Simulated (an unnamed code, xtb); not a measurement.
Species: sum formula InHCl₂, net charge 0, singlet state. SMILES: [Cl][InH][Cl]

Atoms: Cl1, In2, Cl3, H4. Bonds: Cl1-In2, In2-Cl3, In2-H4.

Optimised bond lengths (Å) and angles (degrees) at several levels: GFN-FF with xtb; GFN1-xTB with xtb; GFN2-xTB with xtb; HF/def2-TZVP with the unnamed code; SVWN5/def2-TZVP with the unnamed code; PBE/def2-TZVP with the unnamed code; wB97X-V/def2-TZVP with the unnamed code.

```csv
coordinate,GFN-FF,GFN1-xTB,GFN2-xTB,HF/def2-TZVP,SVWN5/def2-TZVP,PBE/def2-TZVP,wB97X-V/def2-TZVP
Cl1-In2,2.332,2.330,2.288,2.325,2.296,2.335,[?]
In2-Cl3,2.332,2.330,2.286,2.325,2.296,2.335,[?]
In2-H4,1.731,1.659,1.709,1.703,1.690,1.707,[?]
Cl1-In2-Cl3,120.7,108.2,113.8,113.3,110.9,112.1,[?]
Cl1-In2-H4,119.7,125.9,123.0,123.4,124.5,123.9,[?]
```

Question: What belongs in the gaps?

Answer: 
- Cl1-In2, wB97X-V/def2-TZVP: 2.306
- In2-Cl3, wB97X-V/def2-TZVP: 2.306
- In2-H4, wB97X-V/def2-TZVP: 1.688
- Cl1-In2-Cl3, wB97X-V/def2-TZVP: 111.9
- Cl1-In2-H4, wB97X-V/def2-TZVP: 124.1
